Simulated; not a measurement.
Reactions of C2H6BiF (`[CH3][Bi]([CH3])[F]`).

Computed with an electronic-structure code on PBE0-D4/def2-TZVP structures; ΔE is electronic, products minus reactants. CCSD(T)/CBS is the MP2 limit (def2-TZVPP, def2-QZVPP) plus CCSD(T) − MP2 in def2-TZVPP, frozen cores. This one scheme is used for every species. def2 core potentials past Kr. For Bi outer-core shells are correlated without core-valence functions, which leaves a few kJ/mol of doubt a bond. One conformer a species, not always the lowest.

| reaction | CCSD(T)/CBS(def2) (kcal/mol) |
| --- | --- |
| `[CH3][Bi]([CH3])[F]` + H–F → `[CH3][Bi]([F])[F]` + CH₄ | ? |
| `[CH3][Bi]([CH3])[F]` + HCl → `[CH3][Bi]([F])[Cl]` + CH₄ | -29.2 |
| `[CH3][Bi]([CH3])[F]` + `C[Si](C)(F)F` → `[CH3][Bi]([F])[F]` + `C[Si](C)(C)F` | 18.6 |
| `[CH3][Bi]([CH3])[F]` + `O[SiH](S)Cl` → `[CH3][Bi]([F])[Cl]` + `C[SiH](O)S` | ? |
| `[CH3][Bi]([CH3])[F]` + CH₄ → `[CH3][Bi]([CH3])[CH3]` + H–F | 17.9 |
| `[CH3][Bi]([CH3])[F]` + `CO[Si]Cl` → `[CH3][Bi]([F])[Cl]` + `CO[Si]C` | 10.1 |

Problem. Fill in the missing values. (Best estimate.)

Solution. The program gave: `[CH3][Bi]([CH3])[F]` + H–F → `[CH3][Bi]([F])[F]` + CH₄: -19.6 kcal/mol; `[CH3][Bi]([CH3])[F]` + `O[SiH](S)Cl` → `[CH3][Bi]([F])[Cl]` + `C[SiH](O)S`: -5.0 kcal/mol.

Largest T1 diagnostic: 0.015, for `[CH3][Bi]([F])[F]`.

Wall-clock times of runs on species here (2 to 14 atoms): CCSD(T)/def2-QZVPP single point (3 runs), 0.75 to 4.8 s each on 2 threads; PBE0-D4/def2-TZVP vibrational analysis (13 runs), 1.2 s to 3.2 min each on 2 to 4 threads. They ran on various AMD EPYC, Arm Neoverse and Intel Xeon processors (where recorded). Some hosts were shared with other jobs. The program was a development build.
